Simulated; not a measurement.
Values are calculated unless marked as measured or tabulated.
Db11+, 94 electrons, occupied as [Rn] 5f8 (the NIST ground configuration). Code: a radial shooting solver on a logarithmic mesh with Libxc functionals. Model: scalar-relativistic Kohn-Sham, PBE, spin-polarised, spherical densities, finite nucleus; open shells are filled with parallel spins first (spin-orbit coupling, left out, can overturn this in heavy ions); Fermi nuclear charge, rms radius 5.96 fm (estimated from 0.836 A^(1/3) + 0.57 fm).

Unscreened Slater integrals over Kohn-Sham orbitals (hartree). They are taken over the spin-up orbitals. Empty in this configuration: 6d.

integral,value
"F0(6p,6p)",0.75182
"F2(6p,6p)",0.41548
"F0(6p,5f)",0.86551
"F2(6p,5f)",0.36896
"G2(6p,5f)",0.17744
"G4(6p,5f)",0.14456
"F0(6p,6s)",0.80520
"G1(6p,6s)",0.49889
"F0(6p,6d)",0.67707
"F2(6p,6d)",0.35723
"G1(6p,6d)",0.41614
"G3(6p,6d)",0.26808
"F0(5f,5f)",1.1447
"F2(5f,5f)",0.59075
"F4(5f,5f)",0.39630
"F6(5f,5f)",0.29540
"F0(5f,6s)",0.97136
"G3(5f,6s)",0.25608
"F0(5f,6d)",0.74915
"F2(5f,6d)",0.27106
"F4(5f,6d)",0.14686
"G1(5f,6d)",0.095292
"G3(5f,6d)",0.090836
"G5(5f,6d)",0.075313
"F0(6s,6s)",0.88038
"F0(6s,6d)",0.71028
"G2(6s,6d)",0.23151
"F0(6d,6d)",0.62604
"F2(6d,6d)",0.34403
"F4(6d,6d)",0.23862

Derived for the open shells (J is the average intra-shell exchange parameter used in DFT+U). 5f: F4/F2 = 0.671, F6/F2 = 0.500, J = (286 F2 + 195 F4 + 250 F6)/6435 = 0.04974 hartree.

The calculation behind this needed 0.35 s (wall time) on one thread (processor not recorded).
